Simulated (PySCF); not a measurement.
Gas-phase equilibrium of 1 mol NH₃, 11 mol H₂ at 1400 K and 0.00100 bar, among 8 species (NH, N₂, H, H₂, N₂H₂, N, NH₃, NH₂). Only gases are allowed; each row takes one source of thermochemistry for all species, and Cantera finds the minimum.

Method: PySCF energies plus ideal-gas RRHO corrections (1 bar). The comparison is the NASA 1993 polynomial table, which mixes measured and estimated data. † marks an energy on the PBE0/def2-TZVP geometry and frequencies. MP2 freezes the core. Open shells (unrestricted) among the columns below: H (multiplicity 2), N (multiplicity 4); the rest are closed-shell singlets. B3LYP is the form with VWN-RPA correlation. MP2 isn't extrapolated to the basis-set limit. The harmonic model lacks anharmonicity and excited electronic states, which grow with temperature; levels with a mode under 35 cm⁻¹ are left out.

Molecules larger than those listed are left out. Table species left out: N2H4.

Mole fractions:

```tsv
thermochemistry	x H₂	x N₂	x H	x N
table	0.96	0.038	0.00015	<1e-12
B3LYP/def2-TZVP†	0.96	0.038	0.00014	<1e-12
HF/def2-TZVP†	0.94	0.038	0.017	1.7e-5
M06-2X/def2-TZVP†	0.96	0.038	0.00021	<1e-12
MP2/def2-TZVPP†	0.96	0.038	0.00046	<1e-12
PBE/def2-TZVP†	0.96	0.038	0.00038	<1e-12
ωB97X-V/def2-TZVP†	0.96	0.038	0.00023	<1e-12
```
The most sensitive of these is N: it spans a factor of 10^7.2 over these rows; at this temperature one factor of ten is RT ln 10 = 27 kJ/mol.
